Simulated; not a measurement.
Reactions of CH$_{7}$AlSSi (`[CH3][AlH][SiH2]S`).

Gas-phase electronic energies from the program, PBE0-D4/def2-TZVP geometries. CCSD(T)/CBS is the MP2 limit (def2-TZVPP, def2-QZVPP) plus CCSD(T) − MP2 in def2-TZVPP, frozen cores. This one scheme is used for every species. Functionals use def2-TZVPP. def2 core potentials past Kr. For Ga, Sb outer-core shells are correlated without core-valence functions, which leaves a few kJ/mol of doubt a bond. Scalar relativity is left out up to krypton. One conformer a species, not always the lowest. Close contacts that the SMILES don't draw, and that count in the energies: S···Ga 2.84 Å in `[CH3][GaH][SiH2]S`; S···Al 2.50 Å in `N[SiH2][AlH][SiH2]S`.

| reaction | CCSD(T)/CBS(def2) (kJ/mol) |
| --- | --- |
| `[CH3][AlH][SiH2]S` + `O[CH2][GaH2]` → `[CH3][AlH][CH2][GaH2]` + `O[SiH2]S` | -245 |
| `[CH3][AlH][SiH2]S` + `[NH2][SbH2]` → `[CH3][AlH][SiH2][SbH2]` + `NS` | 74 |
| `[CH3][AlH][SiH2]S` + `F[SiH](S)S` → `[CH3][AlH][SiH2]F` + `S[SiH](S)S` | 16 |
| `[CH3][AlH][SiH2]S` + `B[CH2][GaH][CH3]` → `[CH3][GaH][SiH2]S` + `B[CH2][AlH][CH3]` | ? |
| `[CH3][AlH][SiH2]S` + CH₃OH → `CO[SiH2]S` + `[CH3][AlH2]` | -89 |
| `[CH3][AlH][SiH2]S` + `C=C[SiH](C)S` → `C=C[SiH2]S` + `[CH3][AlH][SiH](C)S` | 8 |
| `[CH3][AlH][SiH2]S` + `OBO` → `COBO` + `[AlH2][SiH2]S` | ? |
| `[CH3][AlH][SiH2]S` + `N[SiH2][AlH2]` → `N[SiH2][AlH][SiH2]S` + `[CH3][AlH2]` | ? |
| `[CH3][AlH][SiH2]S` + `COC` → `CO[CH2][AlH][CH3]` + `[SiH3]S` | 29 |
| `[CH3][AlH][SiH2]S` + `[BH2][AlH2]` → `[BH2][AlH][AlH][CH3]` + `[SiH3]S` | -2 |

(1) Fill in the missing values. (An estimate is asked.)

Largest T1 diagnostic: 0.014, for `[CH3][AlH][SiH2][SbH2]`.

Answers

(1) The calculation gave: `[CH3][AlH][SiH2]S` + `B[CH2][GaH][CH3]` → `[CH3][GaH][SiH2]S` + `B[CH2][AlH][CH3]`: -20.0 kJ/mol; `[CH3][AlH][SiH2]S` + `OBO` → `COBO` + `[AlH2][SiH2]S`: +100.1 kJ/mol; `[CH3][AlH][SiH2]S` + `N[SiH2][AlH2]` → `N[SiH2][AlH][SiH2]S` + `[CH3][AlH2]`: -20.5 kJ/mol.

Wall-clock times of runs on species here (5 to 14 atoms): PBE0-D4/def2-TZVPP single point (29 runs), 0.65 to 7 s each on 2 to 4 threads; PBE0-D4/def2-TZVP vibrational analysis (23 runs), 9 s to 6.3 min each on 2 to 4 threads, plus one NVIDIA H100 GPU for 2 of the runs. They ran on various AMD EPYC, Arm Neoverse and Intel Xeon processors (where recorded). Some hosts and some GPUs were shared, and the program was a development build.
